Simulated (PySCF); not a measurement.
Choosing a molecule for a target property.

All species are isolated and taken at one optimised geometry, non-relativistic unless stated; the electronic structure was computed with PySCF and density fitting.

Dipoles, sizes and rotational constants follow the conformer. The torsions of the flexible species, by atom-mapped SMILES:
- `[F:1][CH:2]([F:3])[C:4]1=[CH:5][CH+:6][CH2:7][CH2:8]1`: F1–C2–C4–C5 -157°
- `[CH2:1]=[CH:2][CH2:3][C@H:4]([F:5])[C:6](=[O:7])[F:8]`: C1–C2–C3–C4 -121°, C2–C3–C4–F5 -176°, C3–C4–C6–O7 -87°
- `[CH2:1]=[CH:2][Si@@H:3]([SiH3:4])[O:5][CH3:6]`: C1–C2–Si3–Si4 57°, C2–Si3–O5–C6 -176°
- `[CH2:1]=[C:2]([F:3])[SiH:4]1[SiH2:5][O:6][SiH2:7]1`: C1–C2–Si4–Si5 137°

Task: Wanted: smallest rotational constant below 1 GHz (GFN2-xTB) and electronic spatial extent ⟨r²⟩ about the centre of nuclear charge above 970 bohr² (B3LYP/def2-SVPD), at GFN2-xTB geometries. Which candidate meets both?
A. `[Si@@H](C=C)(OC)[SiH3]`
B. `F[C@@H]1C=CO[C@@H]1F`
C. `Cc1pcc([SiH3])s1`
D. `FC(F)C1=C[CH+]CC1`
E. `C=CC[C@H](F)C(=O)F`

Result: C. Computed values:
```csv
species,smallest rotational constant,electronic spatial extent ⟨r²⟩ about the centre of nuclear charge
Cc1pcc([SiH3])s1,0.778 GHz,1451 bohr²
[Si@@H](C=C)(OC)[SiH3],1.084 GHz,1145 bohr²
FC(F)C1=C[CH+]CC1,1.136 GHz,960 bohr²
C=CC[C@H](F)C(=O)F,1.214 GHz,981 bohr²
F[C@@H]1C=CO[C@@H]1F,2.002 GHz,596 bohr²
```

Task: Wanted: dipole moment above 2.8 D (B3LYP/def2-SVPD) and lowest singlet excitation above 5.6 eV (TDDFT B3LYP/def2-SVPD), at GFN2-xTB geometries. Which candidate meets both?
A. `C=C(F)[SiH]1[SiH2]O[SiH2]1`
B. `F[C@@H]1C=CO[C@@H]1F`
C. `C=C[Si@@H]([SiH3])OC`
D. `Cc1pcc([SiH3])s1`
E. `C=CC[C@H](F)C(=O)F`

Result: B. Computed values:
| species | dipole moment | lowest singlet excitation |
| --- | --- | --- |
| C=C[Si@@H]([SiH3])OC | 0.37 D | 5.79 eV |
| Cc1pcc([SiH3])s1 | 0.81 D | 4.61 eV |
| C=C(F)[SiH]1[SiH2]O[SiH2]1 | 2.20 D | 5.11 eV |
| C=CC[C@H](F)C(=O)F | 2.71 D | 5.50 eV |
| F[C@@H]1C=CO[C@@H]1F | 2.98 D | 5.97 eV |

Task: Wanted: lowest triplet excitation (Tamm–Dancoff) below 3.6 eV (TDA B3LYP/def2-SVPD) and HOMO energy above -7 eV (B3LYP/def2-SVPD), at GFN2-xTB geometries. Which candidate meets both?
A. `C=C(F)[SiH]1[SiH2]O[SiH2]1`
B. `C=C[Si@@H]([SiH3])OC`
C. `FC(F)C1=C[CH+]CC1`
D. `Cc1pcc([SiH3])s1`
E. `C=CC[C@H](F)C(=O)F`

Result: D. Computed values:
```
                   species  lowest triplet excitation (Tamm–Dancoff)  HOMO energy
          Cc1pcc([SiH3])s1                                   2.99 eV     -6.52 eV
         FC(F)C1=C[CH+]CC1                                   3.10 eV    -14.32 eV
C=C(F)[SiH]1[SiH2]O[SiH2]1                                   4.10 eV     -7.20 eV
      C=C[Si@@H]([SiH3])OC                                   4.31 eV     -7.33 eV
        C=CC[C@H](F)C(=O)F                                   4.52 eV     -7.85 eV
```

Task: Wanted: HOMO–LUMO gap above 6.56 eV (B3LYP/def2-SVPD) and static isotropic polarisability below 115 au (B3LYP/def2-SVPD), at GFN2-xTB geometries. Which candidate meets both?
A. `C=C[Si@@H]([SiH3])OC`
B. `FC(F)C1=C[CH+]CC1`
C. `C=CC[C@H](F)C(=O)F`
D. `C=C(F)[SiH]1[SiH2]O[SiH2]1`
E. `Cc1pcc([SiH3])s1`

Result: A. Computed values:
| species | HOMO–LUMO gap | static isotropic polarisability |
| --- | --- | --- |
| Cc1pcc([SiH3])s1 | 4.93 eV | 118.6 au |
| FC(F)C1=C[CH+]CC1 | 5.11 eV | 66.1 au |
| C=C(F)[SiH]1[SiH2]O[SiH2]1 | 5.88 eV | 111.8 au |
| C=CC[C@H](F)C(=O)F | 6.51 eV | 64.3 au |
| C=C[Si@@H]([SiH3])OC | 6.62 eV | 97.5 au |

Timing: 6 timed runs behind this (TDDFT B3LYP/def2-SVPD; inputs of 11 to 16 atoms) took 35 to 68 s of wall time each (median 46 s), on one thread of Arm Neoverse N1 or Arm Neoverse V1 (where recorded). Some hosts were shared with other jobs.
